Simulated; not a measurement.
Values are calculated unless marked as measured or tabulated.
Problem. The mean radii <r> (bohr) of the occupied orbitals of an atom or ion are listed with their occupations. Level of theory: scalar-relativistic Kohn-Sham, PBEsol, spin-polarised, spherical densities, finite nucleus; Fermi nuclear charge, rms radius of each element as measured or else 0.836 A^(1/3) + 0.57 fm (a radial shooting solver on a logarithmic mesh with Libxc functionals).

orbital  occ.      <r>
1s down     1  0.01344
1s up       1  0.01344
2s up       1  0.05642
2s down     1  0.05642
2p up       3  0.05270
2p down     3  0.05270
3s up       1   0.1456
3s down     1   0.1456
3p up       3   0.1500
3p down     3   0.1500
3d up       5   0.1365
3d down     5   0.1365
4s up       1   0.3149
4s down     1   0.3149
4p up       3   0.3395
4p down     3   0.3395
4d up       5   0.3521
4d down     5   0.3521
4f up       7   0.3474
4f down     7   0.3473
5s up       1   0.6535
5s down     1   0.6524
5p up       3   0.7362
5p down     3   0.7346
5d up       5   0.8628
5d down     5   0.8604
6s up       1    1.435
6s down     1    1.439
6p up       3    1.765
6p down     3    1.777
5f up       4    1.375
6d up       1    2.716
7d up       2    8.511

Name the element and its charge. Open shells, if any, are filled with parallel spins first.

Solution. Z = 93, neptunium, charge 0: Np in [Rn] 5f4 6d1 7d2. The 1s radius gives Z: for a bare nucleus <r> = (2 gamma + 1)/(2Z) with gamma = sqrt(1 - (Z/c)^2), 0.01327 bohr for Z = 93, and screening makes it slightly larger (0.01344 here). The occupations add up to 93, and the charge is Z minus that.

The calculation behind this took 0.48 s of wall time on one thread (processor not recorded).
